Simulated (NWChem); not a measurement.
```json
[
 {"": "A", "SMILES": "[Pb]([SH])[SH]", "formula": "PbH2S2, singlet", "geometry optimised at": "PBE0/def2-SVP"},
 {"": "B", "SMILES": "C/C=C\\C", "formula": "C4H8", "geometry optimised at": "B3LYP/6-31G* (spherical d)"},
 {"": "C", "SMILES": "[C@@H]1(F)C=CB1O", "formula": "C3H4BFO", "geometry optimised at": "PBE0/def2-SVP"},
 {"": "D", "SMILES": "[F][GeH2][F]", "formula": "GeH2F2", "geometry optimised at": "PBE0/def2-SVP"}
]
```

**Question.** Rank by dipole moment, lowest first, as NWChem gives it at B3LYP/def2-SVP; def2 core potentials past Kr. Flexible species stand in one conformer each, which need not be the lowest.

**Answer.** B (0.23 D), C (0.86 D), D (2.52 D), A (3.03 D)
